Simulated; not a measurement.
`B[Si](B)(C)[SiH3]` + H₂ → `B[SiH](C)[SiH3]` + BH₃ at 600 K and 1 bar (hydrogenolysis of the Si–B bond).

Calculated with an electronic-structure code (gas phase, PBE0-D4/def2-TZVP geometries, no zero-point term in ΔE). CCSD(T)/CBS adds triple-zeta CCSD(T) − MP2 to the extrapolated MP2 energy (def2 sets, frozen cores). This one scheme is used for every species. Close contacts that the SMILES don't draw, and that count in the energies: H···B 1.31 Å in `B[Si](B)(C)[SiH3]`.

| species | CCSD(T)/CBS energy (Eh) | H − E (kJ/mol) | S (J/(mol·K)) |
| --- | --- | --- | --- |
| `B[Si](B)(C)[SiH3]` | -671.76307 | 362.2 | 509.7 |
| H₂ | -1.17544 | 43.9 | 150.8 |
| `B[SiH](C)[SiH3]` | -646.38404 | 312.6 | 486.6 |
| BH₃ | -26.55200 | 91.4 | 217.3 |

H − E and S are ideal-gas, rigid-rotor, harmonic terms from PBE0-D4/def2-TZVP, for one conformer and one mirror image of each species. For small species the MP2-based limit differs from directly extrapolated CCSD(T) by up to some mEh (0.8 for H₂); such offsets cancel only in part. 1 Eh = 2625.50 kJ/mol, R = 8.31446 J/(mol·K).

By hand: ΔE, ΔH, ΔS and ΔG.

ΔE = (-646.38404) + (-26.55200) − (-671.76307) − (-1.17544) = 0.00247 Eh = 6.5 kJ/mol. Δ(H − E) = 312.6 + 91.4 − 362.2 − 43.9 = -2.1, so ΔH = 4.4 kJ/mol. ΔS = 486.6 + 217.3 − 509.7 − 150.8 = 43.4 J/(mol·K). ΔG = 4.4 − 600 × (43.4)/1000 = -21.6 kJ/mol.

By hand: the equilibrium constant, and the temperature at which ΔG would vanish if ΔH and ΔS stayed fixed.

log₁₀ K = −ΔG/(RT ln 10) = 1.9. ΔG = 0 at ΔH/ΔS = 101 K, though so small a ΔH makes that figure unsure.

TΔS isn't small against ΔH here. A doubt of 5 kJ/mol in ΔE shifts log₁₀ K by 0.4 here. Other conformers and mirror images would add mixing entropy, several J/(mol·K) or more a flexible species. These are equilibria of isolated gas molecules and say nothing of rates. Largest T1 diagnostic: 0.013 (customary marks: 0.02 for closed shells, 0.045 for open ones).

Wall times of runs on species here (2 to 15 atoms): PBE0-D4/def2-TZVP relaxation (4 runs), 0.15 to 53 s each; PBE0-D4/def2-TZVP vibrational analysis (4 runs), 0.15 s to 3.2 min each. They ran on 2 to 4 threads of Arm Neoverse V1 (where recorded). Some hosts were shared, and the program was a development build.
